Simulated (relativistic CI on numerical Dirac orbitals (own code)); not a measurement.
## Line list: Electric-dipole lines, Mt XLVI

Method of calculation: Dirac-Coulomb-Breit CI, separate exchange-only KLI orbitals for each configuration, model QED, unscaled Slater integrals (own radial code, finite nucleus).

CI space (outside the closed core [Kr] 4d10): 4f14 5s2 5p2, 4f14 5s 5p3, 4f14 5s2 5p 5d, 4f14 5p4, 4f14 5s2 5d2, 4f14 5s2 5p 5f, 4f14 5s 5p2 5d, 4f14 5s2 5p 5g, 4f14 5s2 5f2, 4f14 5s 5p2 5f, 4f14 5p2 5d2, 4f12 5s2 5p4, 4f14 5s2 5d 5f, 4f14 5s 5p2 5g, 4f14 5p3 5d, 4f14 5s 5p 5d2. Levels of other configurations are missing.

| λ vac (nm) | Lower | Upper | A (s⁻¹) | log gf | S velocity/length |
| --- | --- | --- | --- | --- | --- |
| 3.0892 | 4f14 5s2 5p 5d 3F°_2 [6] | 4f14 5s2 5d2 3F_2 [71] | 5.25e+12 | 0.57 | 1.01 |
| 3.1372 | 4f14 5s 5p2 5d 3D_2 [13] | 4f14 5s 5p 5d2 3D°_2 [106] | 9.05e+12 | 0.82 | 0.94 |
| 3.1387 | 4f14 5s 5p3 3D°_1 [5] | 4f14 5s 5p2 5d 3F_2 [50] | 5.18e+12 | 0.58 | 1.00 |
| 3.1415 | 4f14 5s2 5p2 3P_0 [1] | 4f14 5s2 5p 5d 3D°_1 [7] | 7.60e+12 | 0.53 | 1.01 |
| 3.1428 | 4f14 5s2 5p2 3P_1 [2] | 4f14 5s2 5p 5d 3P°_1 [25] | 4.79e+12 | 0.33 | 1.02 |
| 3.1490 | 4f14 5s2 5p 5d 3P°_2 [8] | 4f14 5s2 5d2 3P_2 [76] | 4.51e+12 | 0.52 | 1.00 |
| 3.1542 | 4f14 5s 5p3 3P°_2 [4] | 4f14 5s 5p2 5d 3D_2 [44] | 5.59e+12 | 0.62 | 1.01 |
| 3.1548 | 4f14 5s 5p2 5d 3D_3 [14] | 4f14 5s 5p 5d2 3P°_2 [121] | 5.55e+12 | 0.62 | 0.90 |
| 3.1596 | 4f14 5s2 5p2 3P_1 [2] | 4f14 5s2 5p 5d 3D°_2 [22] | 2.80e+12 | 0.32 | 1.01 |
| 3.1631 | 4f14 5s 5p3 3D°_1 [5] | 4f14 5s 5p2 5d 3D_1 [49] | 6.88e+12 | 0.49 | 1.02 |
| 3.1632 | 4f14 5s2 5p 5d 3F°_3 [9] | 4f14 5s2 5d2 1G_4 [75] | 5.35e+12 | 0.86 | 1.00 |
| 3.1659 | 4f14 5s 5p2 5d 3D_3 [14] | 4f14 5s 5p 5d2 3F°_4 [120] | 5.99e+12 | 0.91 | 0.96 |
| 3.1671 | 4f14 5s 5p3 3P°_2 [4] | 4f14 5s 5p2 5d 3D_3 [42] | 4.49e+12 | 0.67 | 1.01 |
| 3.1699 | 4f14 5s 5p3 3D°_3 [17] | 4f14 5s 5p2 5d 3F_4 [134] | 4.17e+12 | 0.75 | 1.00 |
| 3.1707 | 4f14 5s 5p2 5d 3F_2 [15] | 4f14 5s 5p 5d2 3F°_2 [123] | 5.85e+12 | 0.64 | 0.94 |
| 3.1717 | 4f14 5s2 5p2 1D_2 [3] | 4f14 5s2 5p 5d 3F°_3 [24] | 4.92e+12 | 0.72 | 1.01 |
| 3.1750 | 4f14 5s 5p2 5d 3D_3 [14] | 4f14 5s 5p 5d2 5D°_3 [119] | 5.96e+12 | 0.80 | 0.95 |
| 3.1772 | 4f14 5s 5p2 5d 3F_2 [15] | 4f14 5s 5p 5d2 3G°_3 [122] | 5.72e+12 | 0.78 | 0.95 |
| 3.1823 | 4f14 5s2 5p 5d 3F°_3 [9] | 4f14 5s2 5d2 3F_3 [74] | 3.24e+12 | 0.54 | 1.00 |
| 3.1879 | 4f14 5s2 5p2 1D_2 [3] | 4f14 5s2 5p 5d 3D°_2 [22] | 3.63e+12 | 0.44 | 1.02 |
| 3.1929 | 4f14 5s2 5p 5f 3G_3 [26] | 4f14 5s2 5d 5f 3H°_4 [195] | 6.10e+12 | 0.92 | 0.93 |
| 3.2088 | 4f14 5s2 5p 5d 3D°_1 [7] | 4f14 5s2 5d2 3F_2 [71] | 6.41e+12 | 0.69 | 1.00 |
| 3.6215 | 4f14 5s2 5p 5d 3F°_3 [9] | 4f14 5s 5p2 5d 1F_3 [68] | 2.38e+12 | 0.51 | 1.00 |
| 3.6245 | 4f14 5s2 5p 5d 3F°_4 [30] | 4f14 5s 5p2 5d 3F_4 [188] | 3.89e+12 | 0.84 | 1.00 |
| 3.6388 | 4f14 5s2 5p2 3P_1 [2] | 4f14 5s 5p3 3P°_1 [19] | 2.97e+12 | 0.25 | 1.01 |
| 3.6404 | 4f14 5s2 5p 5d 3F°_2 [6] | 4f14 5s 5p2 5d 3G_3 [46] | 3.39e+12 | 0.67 | 1.00 |
| 3.6431 | 4f14 5s2 5p 5d 3F°_3 [24] | 4f14 5s 5p2 5d 3F_3 [151] | 4.63e+12 | 0.81 | 1.00 |
| 3.6581 | 4f14 5s2 5p2 1D_2 [3] | 4f14 5s 5p3 3S°_1 [21] | 3.16e+12 | 0.28 | 1.01 |
| 3.6675 | 4f14 5s2 5p 5d 3D°_1 [7] | 4f14 5s 5p2 5d 3F_2 [50] | 4.18e+12 | 0.62 | 0.99 |
| 3.6685 | 4f14 5s2 5p2 1D_2 [3] | 4f14 5s 5p3 1D°_2 [20] | 3.88e+12 | 0.59 | 1.00 |
| 3.7102 | 4f14 5s2 5p 5d 3F°_3 [9] | 4f14 5s 5p2 5d 3F_4 [63] | 1.79e+12 | 0.52 | 1.01 |
| 3.7309 | 4f14 5s2 5p 5d 3P°_2 [8] | 4f14 5s 5p2 5d 3D_3 [62] | 3.15e+12 | 0.66 | 0.99 |
| 3.7493 | 4f14 5s2 5p2 3P_2 [10] | 4f14 5s 5p3 3P°_2 [70] | 2.99e+12 | 0.50 | 1.01 |
| 5.1529 | 4f14 5s2 5p 5d 3F°_2 [6] | 4f14 5s2 5p 5f 3G_3 [26] | 1.16e+12 | 0.51 | 0.99 |
| 5.1906 | 4f14 5s2 5p 5d 3F°_3 [24] | 4f14 5s2 5p 5f 3G_4 [90] | 1.86e+12 | 0.83 | 0.97 |
| 5.7865 | 4f14 5s2 5p 5d 3D°_3 [32] | 4f14 5s2 5p 5f 1G_4 [100] | 2.37e+12 | 1.03 | 0.97 |
| 5.8383 | 4f14 5s 5p3 3D°_3 [17] | 4f14 5s 5p2 5d 3F_4 [63] | 1.06e+12 | 0.69 | 0.99 |
| 5.8462 | 4f14 5s2 5p2 3P_2 [10] | 4f14 5s2 5p 5d 3D°_3 [32] | 1.78e+12 | 0.80 | 0.99 |
| 5.9467 | 4f14 5s2 5p 5d 3P°_2 [8] | 4f14 5s2 5p 5f 3D_3 [29] | 9.40e+11 | 0.54 | 0.99 |
| 5.9554 | 4f14 5s 5p2 5d 3D_3 [14] | 4f14 5s 5p2 5f 3F°_4 [53] | 8.53e+11 | 0.61 | 0.90 |
| 5.9622 | 4f14 5s 5p3 1D°_2 [20] | 4f14 5s 5p2 5d 1F_3 [68] | 1.34e+12 | 0.70 | 0.98 |
| 5.9648 | 4f14 5s2 5p 5d 3F°_3 [9] | 4f14 5s2 5p 5f 3G_4 [28] | 8.41e+11 | 0.61 | 0.99 |
| 6.0047 | 4f14 5s2 5p2 3P_1 [2] | 4f14 5s2 5p 5d 3P°_2 [8] | 8.59e+11 | 0.37 | 0.99 |
| 6.0242 | 4f14 5s 5p3 3P°_2 [4] | 4f14 5s 5p2 5d 3D_3 [14] | 7.38e+11 | 0.45 | 0.99 |
| 6.0907 | 4f14 5s2 5p2 1D_2 [3] | 4f14 5s2 5p 5d 3F°_3 [9] | 7.58e+11 | 0.47 | 1.00 |

Terms are leading LS components. Brackets give the number of a level in order of energy, since labels repeat. The list gives strong lines, with weight on those to low levels, among the lowest 200 of 684 levels, so that lines to higher ones, which can be the strongest, are missing. Levels whose partners in the same complex of configurations lie outside the list can be far off, and so can their lines. Rates are taken at the computed energies, electric ones in the length gauge. A velocity-to-length ratio far from 1 marks an uncertain rate.

At this charge energies of transitions that change n are usually good to better than 1 %, and those within a shell (Δn = 0) to a few per cent.

Question: From the table, what is the radiative lifetime of 4f14 5s2 5d2 3F_2?

Answer: The listed rates from this level add up to about 1.17e+13 s⁻¹, 99 % of its decay; with all channels τ = 8.51e-14 s.

LS names give the leading component of a level, which can be under half, so a name can repeat, a term be missing and a line seem to break the LS rules.

The run behind this needed 2.2 s of wall time on one thread (processor not recorded).
